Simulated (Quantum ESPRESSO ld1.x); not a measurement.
All-electron atom: the mendelevium ion Md2+ in [Hg] 5f13 6p5.5 6d0.5 (fractional occupations, a model configuration).

Method: Dirac Kohn-Sham, LDA (Slater exchange, VWN5 correlation), spin-unpolarised, spherical densities, point nucleus; open shells are shared between the two j in proportion to 2j + 1; computed with ld1.x of Quantum ESPRESSO 7.5.

Energy parts (eV):
part                    energy
total                  -975237
kinetic                1274596
electron-nucleus      -2591940
Hartree                 357203
exchange-correlation    -15096

Orbitals (lengths in bohr, moments of r in powers of bohr):
orbital     occ.  eigenvalue (eV)   <1/r>      <r^2>       <r^4>
1s1/2          2          -146153   148.0  0.0001979   1.163e-07
2s1/2          2         -28327.5   38.24   0.002870  0.00001499
2p1/2          2         -27382.7   38.04   0.001934   8.323e-06
2p3/2          4         -21219.0   25.41   0.003090  0.00001882
3s1/2          2         -7364.49   13.70    0.01869   0.0005339
3p1/2          2         -6937.79   13.56    0.01663   0.0004452
3p3/2          4         -5482.94   10.20    0.02266   0.0008040
3d3/2          4         -4838.08   10.11    0.01679   0.0004960
3d5/2          6         -4561.21   9.507    0.01836   0.0005827
4s1/2          2         -1982.90   5.867    0.08513     0.01037
4p1/2          2         -1786.24   5.743    0.08397     0.01033
4p3/2          4         -1389.26   4.589     0.1096     0.01742
4d3/2          4         -1086.40   4.420     0.1064     0.01730
4d5/2          6         -1016.50   4.207     0.1141     0.01982
4f5/2          6         -616.960   3.973     0.1026     0.01818
4f7/2          8         -597.422   3.893     0.1061     0.01939
5s1/2          2         -469.492   2.671     0.3455      0.1667
5p1/2          2         -388.028   2.553     0.3677      0.1921
5p3/2          4         -283.687   2.107     0.4816      0.3304
5d3/2          4         -166.569   1.887     0.5797      0.5049
5d5/2          6         -151.254   1.800     0.6265      0.5918
6s1/2          2         -78.5305   1.103      1.684       4.102
6p1/2    1.83333         -54.2869  0.9774      2.101       6.625
6p3/2    3.66667         -38.3256  0.7837      3.051       14.15
5f5/2    5.57143         -23.1382   1.275      1.363       4.060
5f7/2    7.42857         -20.9642   1.231      1.478       4.918
7s1/2          0         -16.7548  0.4047      10.82       169.4
6d3/2        0.2         -14.5872  0.5090      7.133       86.50
6d5/2        0.3         -13.7010  0.4795      7.932       106.3
7p1/2          0         -12.0799  0.3382      15.39       346.9
7p3/2          0         -10.1263  0.2915      20.64       615.6

The highest occupied level is 6d5/2 at -13.701 eV. The configuration is held as typed, so some empty levels lie below it. The density falls to 0.001 e/bohr^3 at r = 3.66 bohr. Summed over all electrons, <r^2> = 53.93 bohr^2, which gives a Langevin (diamagnetic) susceptibility term of -42.7 x 10^-6 cm^3/mol.

Cost: the calculation behind this took 1.8 s (wall time) on one thread (processor not recorded).
